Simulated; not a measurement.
Start from `C=C[B](C)[InH2]` and change one atom or group to get `C=CB(C)Cl`.

PBE0-D4/def2-TZVP geometries, multiplicity 1. Each molecule was computed in one conformer, which needn't be the lowest.

Elements past krypton have def2 core potentials.

| property | `C=C[B](C)[InH2]` |
| --- | --- |
| LUMO energy (PBE0/def2-TZVPP) / eV | -2.01 |
| HOMO energy (B3LYP/def2-TZVPP) / eV | -6.49 |
| HOMO energy (ωB97M-V/def2-TZVPP) / eV | -8.74 |
| HOMO–LUMO gap (PBE0/def2-TZVPP) / eV | 4.65 |
| size of the dipole moment (B3LYP/def2-TZVPP) / D | 2.20 |
| size of the dipole moment (ωB97M-V/def2-TZVPP) / D | 2.14 |

**Question.** What does the change do to each property? (Best estimate.)

**Answer.** The calculation gave: 
| property | `C=CB(C)Cl` | shift |
| --- | --- | --- |
| LUMO energy (PBE0/def2-TZVPP) / eV | -1.82 | 0.19 |
| HOMO energy (B3LYP/def2-TZVPP) / eV | -7.99 | -1.50 |
| HOMO energy (ωB97M-V/def2-TZVPP) / eV | -10.45 | -1.71 |
| HOMO–LUMO gap (PBE0/def2-TZVPP) / eV | 6.41 | 1.76 |
| size of the dipole moment (B3LYP/def2-TZVPP) / D | 1.52 | -0.68 |
| size of the dipole moment (ωB97M-V/def2-TZVPP) / D | 1.49 | -0.65 |

With PBE0 the HOMO falls by 1.58 eV and the LUMO rises by 0.19 eV, so the gap widens by about 1.77 eV. PBE moves the HOMO by -1.39 eV and ωB97M-V by -1.71 eV. The zero-point energy changes by -24.5 kJ/mol with -6 modes. Dipoles are sizes alone; their direction can turn.

Positive LUMOs are unbound, so they and the gaps depend on the basis.

B3LYP here is the variant with VWN-RPA as its local correlation; programs differ in this.

Wall times of runs on species here (11 to 13 atoms): PBE0-D4/def2-TZVPP single point (2 runs), 1.4 to 2.3 s each; B97M-V/def2-TZVPP single point (2 runs), 3.5 to 8 s each; wB97M-V/def2-TZVPP single point (2 runs), 5.5 to 9.5 s each; PBE0-D4/def2-TZVP relaxation (2 runs), 50 to 82 s each; PBE0-D4/def2-TZVP vibrational analysis (2 runs), 91 s to 2 min each. They ran on 4 threads of AMD EPYC 9R45 or Arm Neoverse V2. The hosts were shared, and the program was a development build.
